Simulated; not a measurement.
The numbers below are computed, except where a source is named.
Species: Pr2+. Configuration: [Xe] 4f3 (the NIST ground configuration). Code: a radial shooting solver on a logarithmic mesh with Libxc functionals. Model: Dirac Kohn-Sham, PBEsol, spin-unpolarised, spherical densities, finite nucleus; open shells fill j = l - 1/2 first; Fermi nuclear charge, rms radius 4.8919 fm.

Unscreened Slater integrals over Kohn-Sham orbitals (eV). Large and small components are both included. Empty in this configuration: 4f7/2.

F0(4f5/2,4f5/2): 22.647
F2(4f5/2,4f5/2): 10.249
F4(4f5/2,4f5/2): 6.3331
F0(4f5/2,5p3/2): 15.966
F2(4f5/2,5p3/2): 5.9913
G2(4f5/2,5p3/2): 3.6796
G4(4f5/2,5p3/2): 2.7265
F0(4f5/2,5p1/2): 16.567
G2(4f5/2,5p1/2): 4.0637
F0(4f5/2,5s1/2): 18.006
G3(4f5/2,5s1/2): 4.0960
F0(4f5/2,4f7/2): 22.497
F2(4f5/2,4f7/2): 10.171
F4(4f5/2,4f7/2): 6.2829
G2(4f5/2,4f7/2): 10.156
G4(4f5/2,4f7/2): 6.2745
G6(4f5/2,4f7/2): 4.4870
F0(5p3/2,5p3/2): 13.783
F2(5p3/2,5p3/2): 7.4345
F0(5p3/2,5p1/2): 14.109
G2(5p3/2,5p1/2): 7.5550
F0(5p3/2,5s1/2): 14.833
G1(5p3/2,5s1/2): 9.7935
F0(5p3/2,4f7/2): 15.912
F2(5p3/2,4f7/2): 6.0131
G2(5p3/2,4f7/2): 3.7318
G4(5p3/2,4f7/2): 2.7585
F0(5p1/2,5p1/2): 14.466
F0(5p1/2,5s1/2): 15.267
G1(5p1/2,5s1/2): 10.423
F0(5p1/2,4f7/2): 16.507
G4(5p1/2,4f7/2): 3.0204
F0(5s1/2,5s1/2): 16.249
F0(5s1/2,4f7/2): 17.931
G3(5s1/2,4f7/2): 4.1279
F0(4f7/2,4f7/2): 22.348
F2(4f7/2,4f7/2): 10.095
F4(4f7/2,4f7/2): 6.2341
F6(4f7/2,4f7/2): 4.4575

Run time: the run behind this took 0.15 s on one thread (processor not recorded).
